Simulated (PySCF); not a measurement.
## How exact exchange moves a shielding

Molecule: `N#C[CH2][GeH2][Cl]`, C2H4ClGeN.

Numbering as in the mapped SMILES `[N:1]#[C:2][CH2:3][GeH2:4][Cl:5]`; H(Xn) means a hydrogen on atom n.

GIAO shieldings (ppm, equivalent atoms averaged) in PySCF 2.14.0 with density-fitted response routines on the PBE0-D3(BJ)/def2-SVP geometry, basis pcSseg-2, gas phase, non-relativistic:

| functional | exact exchange (%) | σ(C3) | σ(Ge4) | σ(Cl5) |
| --- | --- | --- | --- | --- |
| BLYP | 0 | 165.9 | 1265.5 | 952.2 |
| BP86 | 0 | 170.4 | 1281.8 | 964.3 |
| PBE | 0 | 170.9 | 1293.4 | 966.7 |
| B3LYP | 20 | 171.9 | 1321.1 | 981.0 |
| mPW1PW91 | 25 | 176.9 | 1355.2 | 997.8 |
| BHandHLYP | 50 | 179.4 | 1403.2 | 1015.5 |
| HF | 100 | 190.3 | 1534.4 | 1060.5 |

Question: Fit each shielding as a line in the percentage of exact exchange.

Answer: σ(C3) = 169.2 + 0.21 x (rms 1.8 ppm); σ(Ge4) = 1280.0 + 2.54 x (rms 9.6 ppm); σ(Cl5) = 963.2 + 1.00 x (rms 5.9 ppm). The functionals also differ in their semilocal parts, which the line can't hold; Hartree–Fock has no correlation at all.

Question: What does the line predict for PBE0 (25 %), and what does the run give?

Answer: σ(C3): 174.4 predicted, 177.7 computed; σ(Ge4): 1343.5 predicted, 1361.9 computed; σ(Cl5): 988.2 predicted, 999.8 computed ppm.

Run times: 8 timed runs behind this (inputs of 9 atoms) took 34 to 42 s of wall time each (median 39 s), on one thread of Arm Neoverse V1 or Arm Neoverse V2. Of these: HF/pcSseg-2 NMR shielding, 34 s; mPW1PW91/pcSseg-2 NMR shielding, 36 s; BLYP/pcSseg-2 NMR shielding, 40 s; BP86/pcSseg-2 NMR shielding, 42 s. This isn't a like-for-like benchmark. The hosts were shared, so the times are rough.
